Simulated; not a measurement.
Valence configurations of Th III (all share [Rn]). Calculated with a radial shooting solver on a logarithmic mesh with Libxc functionals: scalar-relativistic Kohn-Sham, BLYP, spin-polarised, spherical densities, point nucleus; open shells are filled with parallel spins first (spin-orbit coupling, left out, can overturn this in heavy ions). Energies are relative to 5f1 6d1; eigenvalues in eV for spin up.

valence          E (eV)  moment (Bohr magnetons)    e(5f)    e(6d)    e(7p)    e(7s)
5f1 6d1           0.000                        2  -13.818  -13.991        -        -
5f1 7s1          -0.560                        2  -15.163        -        -  -15.399
5f1 7p1           4.181                        2  -16.307        -  -11.330        -
5f0.5 6d1.5       0.122                        2  -15.162  -14.588        -        -
5f2               0.797                        2  -11.406        -        -        -
5f0.5 6d1 7p0.5   2.350                        2  -16.456  -15.493  -10.927        -
7s2               1.160                        0        -        -        -  -16.490
7p2              11.138                        2        -        -  -12.893        -
6d1 7s1           0.556                        2        -  -16.158        -  -16.160
6d1 7p1           5.621                        2        -  -17.005  -11.755        -

NIST lists [Rn] 5f1 6d1 as the ground configuration; this level of theory puts 5f1 7s1 lower, by 0.560 eV. The energies are those of spherical high-spin densities, not of single terms.

Cost: 10 timed runs behind this needed 0.34 to 0.45 s of wall time each (median 0.4 s), on one thread (processor not recorded).
